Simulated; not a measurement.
The numbers below are computed, except where a source is named.
Rg8+, configuration [Rn] 5f14 6d(3/2: 3, 5/2: 0) (not the ground configuration).

Code: a radial shooting solver on a logarithmic mesh with Libxc functionals. Model: Dirac Kohn-Sham, PBE, spin-unpolarised, spherical densities, finite nucleus; Fermi nuclear charge, rms radius 6.05 fm (estimated from 0.836 A^(1/3) + 0.57 fm).

Energy parts (hartree):
total: -46182.3151
kinetic: 65243.2208
electron-nucleus: -126847.6244
Hartree: 16108.3630
exchange-correlation: -686.2744

Orbitals (lengths in bohr, moments of r in powers of bohr; r(max) is where P^2 peaks):
orbital  occ.  eigenvalue (hartree)    r(max)      <r^2>  small-component weight
1s1/2       2             -6865.738  0.005412  0.0001456                2.01e-01
2s1/2       2             -1391.669   0.03526   0.002070                4.95e-02
2p1/2       2             -1356.367   0.02312   0.001336                5.02e-02
2p3/2       4             -977.8895   0.03495   0.002484                3.81e-02
3s1/2       2             -374.6026    0.1014    0.01367                1.74e-02
3p1/2       2             -357.1256   0.09223    0.01193                1.75e-02
3p3/2       4             -265.8483    0.1152    0.01790                1.39e-02
3d3/2       4             -238.1867   0.08712    0.01311                1.38e-02
3d5/2       6             -222.4025   0.09275    0.01463                1.30e-02
4s1/2       2             -109.1096    0.2246    0.06153                6.76e-03
4p1/2       2             -100.5371    0.2188    0.05968                6.69e-03
4p3/2       4             -74.64326    0.2609    0.08381                5.31e-03
4d3/2       4             -61.23505    0.2469    0.07969                5.07e-03
4d5/2       6             -57.00960    0.2577    0.08658                4.79e-03
4f5/2       6             -39.40125    0.2110    0.07443                4.43e-03
4f7/2       8             -38.16336    0.2156    0.07747                4.31e-03
5s1/2       2             -30.86484    0.4482     0.2391                2.54e-03
5p1/2       2             -27.04856    0.4524     0.2483                2.44e-03
5p3/2       4             -19.70017    0.5318     0.3457                1.88e-03
5d3/2       4             -14.12175    0.5505     0.3920                1.64e-03
5d5/2       6             -13.07401    0.5731     0.4267                1.52e-03
6s1/2       2              -8.66049    0.8914     0.9887                7.55e-04
6p1/2       2              -7.28685    0.9357      1.119                6.68e-04
5f5/2       6              -6.52564    0.6200     0.5944                1.10e-03
5f7/2       8              -6.30826    0.6326     0.6218                1.05e-03
6p3/2       4              -5.70336     1.118      1.598                4.78e-04
6d3/2       3              -4.00462     1.291      2.244                3.40e-04
6d5/2       0              -3.83409     1.348      2.433                3.16e-04

The highest occupied level is 6d3/2 at -108.97 eV. Summed over all electrons, <r^2> = 35.13 bohr^2, which gives a Langevin (diamagnetic) susceptibility term of -27.8 x 10^-6 cm^3/mol. The density falls to 0.001 e/bohr^3 at r = 2.79 bohr.

Timing: the run behind this needed 0.26 s on one thread (processor not recorded).
